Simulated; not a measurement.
Program: an electronic-structure code. Geometries: PBE0-D4/def2-TZVP. ΔE: electronic, gas phase. CBS: MP2 limit from def2 TZ/QZ plus the TZ coupled-cluster correction, frozen cores. This one scheme is used for every species. DFT in def2-TZVPP. B3LYP here is the variant with VWN-RPA as its local correlation; programs differ in this. For Ga outer-core shells are correlated without core-valence functions, which leaves a few kJ/mol of doubt a bond. Scalar relativity is left out up to krypton. Each species was taken in one conformer, which may not be the lowest.

Consider the ligand exchange at a Ga–C bond: `C/C=[CH]\[GaH][SH]` + H–F → `[F][GaH][SH]` + propene.

Task: Is it downhill or uphill in electronic energy at CCSD(T)/CBS, and by how much? (Best estimate.)

Result: the program gave: Downhill: ΔE = -87.9 kJ/mol.

Task: What do these levels give: PBE-D4, B3LYP-D4, PBE, SCS-MP2/def2-QZVPP, MP2/CBS(def2), CCSD/CBS(def2)? (An estimate is asked.)

Result: Computed: PBE-D4 -92.4, B3LYP-D4 -100.1, PBE -101.4, SCS-MP2/def2-QZVPP -96.8, MP2/CBS(def2) -83.8, CCSD/CBS(def2) -92.2 kJ/mol.

Largest T1 diagnostic among the species: 0.014.

In def2-TZVPP, CCSD(T) changes the Hartree–Fock value by +32.7 kJ/mol (the triples alone add +4.4 kJ/mol) and MP2 changes it by +36.7 kJ/mol. The D4 term adds +14.4 kJ/mol with B3LYP and +8.2 kJ/mol with PBE0; it sums over pairs of atoms, weighted by their polarisabilities, and B3LYP, whose exchange is more repulsive, gets the larger term.

Wall-clock times of runs on species here (2 to 12 atoms): PBE-D4/def2-TZVPP single point (4 runs), 0.2 to 6.5 s each on 2 to 4 threads; PBE0-D4/def2-TZVP vibrational analysis (3 runs), 1.2 to 77 s each on 2 threads. The processor was Intel Xeon at 2.5 GHz (where recorded). Some hosts were shared, and the program was a development build.
